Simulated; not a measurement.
Values are calculated unless marked as measured or tabulated.
The californium ion Cf2+, configuration [Rn] 5f10. Level of theory: scalar-relativistic Kohn-Sham, PBE, spin-polarised, spherical densities, finite nucleus; open shells are filled with parallel spins first (spin-orbit coupling, left out, can overturn this in heavy ions); Fermi nuclear charge, rms radius 5.84 fm (estimated from 0.836 A^(1/3) + 0.57 fm) (a radial shooting solver on a logarithmic mesh with Libxc functionals).

Unscreened Slater integrals over Kohn-Sham orbitals (eV). They are taken over the spin-up orbitals.

\begin{tabular}{lr}
integral & value \\ \hline
F0(5f,5f) & 21.313 \\
F2(5f,5f) & 10.442 \\
F4(5f,5f) & 6.7749 \\
F6(5f,5f) & 4.9594 \\
F0(5f,6p) & 16.899 \\
F2(5f,6p) & 7.4070 \\
G2(5f,6p) & 4.9172 \\
G4(5f,6p) & 3.6022 \\
F0(5f,6s) & 19.699 \\
G3(5f,6s) & 6.1620 \\
F0(6p,6p) & 14.973 \\
F2(6p,6p) & 8.1706 \\
F0(6p,6s) & 16.488 \\
G1(6p,6s) & 10.061 \\
F0(6s,6s) & 18.822 \\
\end{tabular}

Derived for the open shells (J is the average intra-shell exchange parameter used in DFT+U). 5f: F4/F2 = 0.649, F6/F2 = 0.475, J = (286 F2 + 195 F4 + 250 F6)/6435 = 0.8621 eV.

The run behind this took 0.25 s of wall time on one thread (processor not recorded).
